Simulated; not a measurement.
Two isomers of C2H6SSi2: A = `C=C1[SiH2][SiH2]S1`, B = `[SiH3]C#CS[SiH3]`.

Isolated molecules relaxed with PBE0-D4/def2-TZVP; ΔE leaves out vibrations. CCSD(T)/CBS adds triple-zeta CCSD(T) − MP2 to the extrapolated MP2 energy (def2 sets, frozen cores). DFT in def2-TZVPP. B3LYP here is the variant with VWN-RPA as its local correlation; programs differ in this.

A:

```xyz
11

C     1.6853   -0.5738   -1.2968
C     0.6390   -0.0881   -0.6366
Si    0.1749   -0.1411    1.1862
Si   -1.8756    0.6141    0.3869
S    -0.6996    0.7981   -1.4222
H     2.4750   -1.0939   -0.7655
H     1.7967   -0.4752   -2.3724
H     0.9176    0.8698    1.9863
H     0.3155   -1.4698    1.8407
H    -2.9961   -0.3545    0.2532
H    -2.4327    1.9144    0.8402
```

B:

```xyz
11

Si    1.4139   -0.6643    2.2123
C     0.0168   -0.4337    1.0763
C    -0.9161   -0.2784    0.3141
S    -2.2232   -0.0762   -0.7158
Si   -1.0881    0.7716   -2.3444
H     1.5650   -2.1032    2.5439
H     1.1831    0.1040    3.4610
H     2.6539   -0.1776    1.5570
H    -0.0730   -0.2046   -2.8027
H    -2.0918    1.0361   -3.4041
H    -0.4405    2.0262   -1.8976
```

**Question.** Which is lower in electronic energy at CCSD(T)/CBS, and by how much? (Estimate.)

**Answer.** The program gave: A, by 88.9 kJ/mol.

**Question.** Give E(B) − E(A) in kJ/mol with PBE-D4, B3LYP, ωB97M-V, r2SCAN-D4, CCSD/def2-TZVPP, CCSD(T)/def2-TZVPP, HF/def2-TZVPP. (Best estimate.)

**Answer.** The calculation gave: PBE-D4 113.2, B3LYP 74.9, ωB97M-V 91.1, r2SCAN-D4 98.5, CCSD/def2-TZVPP 80.4, CCSD(T)/def2-TZVPP 83.9, HF/def2-TZVPP 53.2. None reverses the order clearly.

Largest T1 diagnostic: 0.014.

From PBE to PBE0 (25 % exact exchange), in def2-TZVPP and without D4, E(B) − E(A) moves by +3.7 kJ/mol. In def2-TZVPP, CCSD(T) changes the Hartree–Fock value by +30.7 kJ/mol (the triples alone add +3.4 kJ/mol) and MP2 changes it by +20.8 kJ/mol.

Wall times of runs on species here (11 atoms): PBE-D4/def2-TZVPP single point (2 runs), 2.8 to 3.1 s each; PBE0-D4/def2-TZVPP single point (2 runs), 3.7 to 4.1 s each; r2SCAN-D4/def2-TZVPP single point (2 runs), 6 to 6.5 s each; wB97M-V/def2-TZVPP single point (2 runs), 14 to 15 s each; PBE0-D4/def2-TZVP relaxation (2 runs), 37 to 66 s each; CCSD(T)/def2-TZVPP single point (2 runs), 2.6 to 2.8 min each. They ran on 4 threads of Arm Neoverse V1 or Arm Neoverse V2. The hosts were shared, so the times are rough. The program was a development build.
